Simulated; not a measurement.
Polarisability of the cadmium ion Cd2+, [Kr] 4d10, at imaginary frequency. Calculated with a radial shooting solver on a logarithmic mesh with Libxc functionals: scalar-relativistic Kohn-Sham, LB94 model potential, spin-polarised, spherical densities, finite nucleus; Fermi nuclear charge, rms radius 4.6087 fm. Response by self-consistent Sternheimer equations with the Hartree and adiabatic LDA kernel, the relativistic mass of each level held fixed and spin-orbit coupling left out.

w (hartree),alpha1(iw) (bohr^3),alpha2(iw) (bohr^5)
0.00266,5.358,20.49
0.0143,5.357,20.47
0.0360,5.351,20.38
0.0697,5.331,20.09
0.118,5.281,19.42
0.186,5.175,18.14
0.280,4.970,16.19
0.413,4.618,13.80
0.605,4.083,11.32
0.892,3.369,8.956
1.35,2.521,6.655
2.12,1.626,4.397
3.59,0.8324,2.361
6.94,0.3036,0.8801
17.5,0.06853,0.1684

Static values: alpha1 = 5.358 bohr^3 (0.7940 angstrom^3; uncoupled 8.268), alpha2 = 20.49 bohr^5, alpha3 = 89.77 bohr^7. C6 = 27.42, C8 = 412.1, triple-dipole C9 = 102.0 atomic units. One-pole (London) frequency 4 C6 / (3 alpha1^2) = 1.273 hartree, against 1.419 for minus the highest occupied eigenvalue.

The calculation behind this took 1.2 s of wall time on one thread (processor not recorded).
